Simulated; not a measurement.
Neutral seaborgium inside a hard spherical wall (all orbitals vanish at R), configuration held at [Rn] 5f14 6d4 7s2 and not refilled when levels cross. All-electron calculation, scalar-relativistic Kohn-Sham, PBE, spin-polarised, spherical densities, finite nucleus; open shells are filled with parallel spins first (spin-orbit coupling, left out, can overturn this in heavy ions); Fermi nuclear charge, rms radius 5.97 fm (estimated from 0.836 A^(1/3) + 0.57 fm). Program: a radial shooting solver on a logarithmic mesh with Libxc functionals. Eigenvalues in eV for spin up, with the zero of energy where the potential of the charges vanishes at infinity; a dash marks a level that is unbound or too diffuse for the functional's potential to be trusted. A positive occupied level is held by the wall or, in an anion where self-interaction has pushed it up, behind a barrier. The pressure on the wall is -dE/dV.

R (bohr)  E (hartree)  kinetic (hartree)    e(6p)    e(5f)   e(7s)   e(6d)  e(7p, empty)  e(7d, empty)  pressure (GPa)
free      -40454.4717          51249.334  -40.715  -29.551  -7.459  -4.385        -1.417             -               0
10        -40454.4714          51249.338  -40.686  -29.521  -7.438  -4.360        -1.272         2.816         0.00965
7         -40454.4580          51249.449  -40.163  -28.980  -7.029  -3.903        -0.150         7.189           0.818
5         -40454.2984          51250.374  -37.419  -26.054  -4.358  -1.382         5.060        19.158            21.1
3.5       -40453.0967          51255.766  -29.211  -16.764   8.693   7.993        26.966        55.436             397
3         -40451.4089          51262.984  -22.526   -9.060  23.506  17.023        49.590        87.420            1350
2.5       -40446.7873          51282.300   -8.931    5.739  57.831  36.285        97.651        149.76            5730
2         -40431.5255          51342.543   25.982   38.354  148.74  85.347        213.63        289.15           32300

Time and hardware: 8 timed runs behind this took 0.33 to 0.48 s of wall time each (median 0.38 s), on one thread (processor not recorded).
